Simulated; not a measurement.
Neutral curium inside a hard spherical wall (all orbitals vanish at R), configuration held at [Rn] 5f7 6d1 7s2 and not refilled when levels cross. Calculated with a radial shooting solver on a logarithmic mesh with Libxc functionals: scalar-relativistic Kohn-Sham, PBE, spin-polarised, spherical densities, finite nucleus; open shells are filled with parallel spins first (spin-orbit coupling, left out, can overturn this in heavy ions); Fermi nuclear charge, rms radius 5.8153 fm. Eigenvalues in eV for spin up, with the zero of energy where the potential of the charges vanishes at infinity; a dash marks a level that is unbound or too diffuse for the functional's potential to be trusted. A positive occupied level is held by the wall or, in an anion where self-interaction has pushed it up, behind a barrier. The pressure on the wall is -dE/dV.

R (bohr),E (hartree),kinetic (hartree),e(6p),e(5f),e(7s),e(6d),"e(7p, empty)","e(7d, empty)",pressure (GPa)
free,-31199.5153,37333.010,-27.002,-8.198,-4.792,-2.458,-1.228,-,0
8,-31199.5006,37333.121,-26.402,-7.589,-4.300,-1.920,-0.031,5.794,0.531
7,-31199.4757,37333.269,-25.819,-6.992,-3.723,-1.369,1.106,8.615,1.88
6,-31199.4075,37333.617,-24.764,-5.893,-2.439,-0.284,3.471,13.645,7.12
4,-31198.5193,37337.513,-18.890,0.664,9.434,7.384,22.603,44.932,187
3.5,-31197.5430,37341.717,-14.738,5.389,20.072,13.411,37.971,66.467,547
2.5,-31189.0058,37375.519,11.265,31.212,90.759,51.167,128.15,178.99,7560
2,-31169.6826,37444.500,58.913,68.108,211.72,117.12,270.22,342.27,39600

Timing: 8 timed runs behind this took 0.25 to 0.32 s of wall time each (median 0.28 s), on one thread (processor not recorded).
